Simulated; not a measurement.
Input (PBE0/def2-TZVPD):

Input:
```yaml
crystal:
  periodic: [false, false, false]
  atoms:
    - {symbol: K, position_ang: [-0.00000000, -0.00000000, -0.70776611]}
    - {symbol: F, position_ang: [0.00000000, 0.00000000, 1.49417289]}
basis:
  gaussian:
    orbitals: def2-TZVPD
hamiltonian:
  xc: {name: PBE0}
magnetization: {spin_polarized: true, initial_magnetization: 2}
```

Output:

```
WARN dft: RAYON_NUM_THREADS=1 ignored (pool sized by the plan → 1); use --threads N
Functional definition: PBE0
integrals: 0.02 GiB planned
572 factors; their error is unknown
mean field: 0.23 GiB planned
mean field evaluation 1: about -19031.2227 eV, gradient 7.5e0 eV
mean field evaluation 2: about -19031.3709 eV, gradient 2.7e0 eV
mean field evaluation 4: about -19031.3930 eV, gradient 2.2e-1 eV
mean field evaluation 8: about -19031.4891 eV, gradient 8.7e-3 eV
mean field evaluation 16: about -19031.4891 eV, gradient 5.8e-5 eV
mean field -19031.48910478 eV, -699.3943245941 hartree, gradient 8.0e-6 eV, S^2 2.001790; 1 other end points of the search recorded, 0 dependent functions left out
reference -19031.48914159 eV, -699.3943259469 hartree; 15, 13 occupied and 61, 63 virtual orbitals, 572 factors
Total energy: -19031.48914159 eV, -699.3943259469 hartree
```
